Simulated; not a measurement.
Input (CCSD(T)/aug-cc-pVDZ):

Input:
```yaml
crystal:
  periodic: [false, false, false]
  atoms:
    - {symbol: B, position_ang: [-0.00000000, -0.00000000, -0.78099334]}
    - {symbol: F, position_ang: [0.00000000, 0.00000000, 0.43388519]}
basis:
  gaussian:
    orbitals: aug-cc-pVDZ
total_charge: 1
magnetization: {spin_polarized: true, initial_magnetization: 1}
correlation: {method: ccsd_t, electrons: outside_noble_gas}
output: {forces: true}
```

End of the output:

```
mean field evaluation 1: about -3359.4843 eV, gradient 4.7e1 eV
mean field evaluation 2: about -3359.4867 eV, gradient 4.7e1 eV
mean field evaluation 4: about -3367.3265 eV, gradient 2.8e0 eV
mean field evaluation 8: about -3367.4295 eV, gradient 1.5e-1 eV
mean field evaluation 16: about -3367.4161 eV, gradient 9.0e-1 eV
mean field evaluation 32: about -3367.4299 eV, gradient 1.0e-6 eV
mean field evaluation 64: about -3358.1369 eV, gradient 6.2e-1 eV
mean field -3367.42989302 eV, -123.7507660424 hartree, gradient 1.0e-6 eV, S^2 0.753722; 2 other end points of the search recorded, 0 dependent functions left out
2 core orbitals not correlated
reference -3367.42989302 eV, -123.7507660424 hartree; 5, 4 occupied and 39, 40 virtual orbitals, 439 factors
densities: 0.14 GiB planned
second order -6.42681887 eV of doubles, -0.00000000 eV of singles
coupled cluster: 0.11 GiB planned
cycle   1  -6.28018232 eV  change    1.5e-1 eV  update   7.7e-2
cycle   2  -6.45703125 eV  change   -1.8e-1 eV  update   2.4e-2
cycle   3  -6.51285379 eV  change   -5.6e-2 eV  update   1.4e-2
cycle   4  -6.50863934 eV  change    4.2e-3 eV  update   3.0e-3
cycle   5  -6.50734818 eV  change    1.3e-3 eV  update   1.2e-3
cycle   6  -6.50810476 eV  change   -7.6e-4 eV  update   4.6e-4
cycle   7  -6.50822329 eV  change   -1.2e-4 eV  update   2.0e-4
cycle   8  -6.50821210 eV  change    1.1e-5 eV  update   6.3e-5
cycle   9  -6.50823553 eV  change   -2.3e-5 eV  update   2.1e-5
cycle  10  -6.50823228 eV  change    3.3e-6 eV  update   7.3e-6
cycle  11  -6.50823539 eV  change   -3.1e-6 eV  update   2.7e-6
perturbative correction -0.18155675 eV, -0.0066720875 hartree
the calculation of the forces begins
Total energy: -3374.11968516 eV, -123.9966113692 hartree
Atom 0 at    -0.000000    -0.000000    -0.780993 Å, force    -0.000000    -0.000000    -1.981610 eV/Å
Atom 1 at     0.000000     0.000000     0.433885 Å, force     0.000000     0.000000     1.981610 eV/Å
Dipole moment:     0.000000    -0.000000    -0.706917 e Å
```
